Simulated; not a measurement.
Reaction (substitution at a C–N bond): `NC1O[SiH2]1` + H₂Se → `[SeH]C1O[SiH2]1` + NH₃

Isolated molecules relaxed with PBE0-D4/def2-TZVP; ΔE leaves out vibrations. CCSD(T)/CBS adds triple-zeta CCSD(T) − MP2 to the extrapolated MP2 energy (def2 sets, frozen cores). This one scheme is used for every species. Functionals use def2-TZVPP. B3LYP here is the variant with VWN-RPA as its local correlation; programs differ in this. For Se outer-core shells are correlated without core-valence functions, which leaves a few kJ/mol of doubt a bond. Scalar relativity is left out up to krypton. Each species was taken in one conformer, which may not be the lowest.

```csv
level,ΔE (kJ/mol),difference from CCSD(T)/CBS
PBE-D4,-3.7,4.8
r2SCAN-D4,-2.1,6.4
ωB97X-V,0.3,8.8
ωB97M-V,-1.9,6.6
B2PLYP,-3.1,5.4
PBE,-1.2,7.3
r2SCAN,-1.7,6.8
B3LYP,1.6,10.1
HF/def2-TZVPP,6.5,15.0
HF/def2-QZVPP,5.9,14.4
CCSD(T)/CBS,-8.5,0
```

Largest T1 diagnostic among the species: 0.014.

In def2-TZVPP, CCSD(T) changes the Hartree–Fock value by −12.9 kJ/mol (the triples alone add −2.0 kJ/mol) and MP2 changes it by −18.7 kJ/mol. The D4 term adds −4.3 kJ/mol with B3LYP and −2.2 kJ/mol with PBE0; it sums over pairs of atoms, weighted by their polarisabilities, and B3LYP, whose exchange is more repulsive, gets the larger term.

CCSD(T)/CBS has its own doubt, a few kJ/mol and more with outer-core shells, so smaller differences from it don't rank the levels.

Wall times of runs on species here (3 to 9 atoms): PBE0-D4/def2-TZVPP single point (4 runs), 0.46 to 3.1 s each; CCSD(T)/def2-TZVPP single point (4 runs), 1.4 to 77 s each. They ran on 2 to 4 threads of various AMD EPYC and Arm Neoverse processors. The hosts were shared, so the times are rough. The program was a development build.
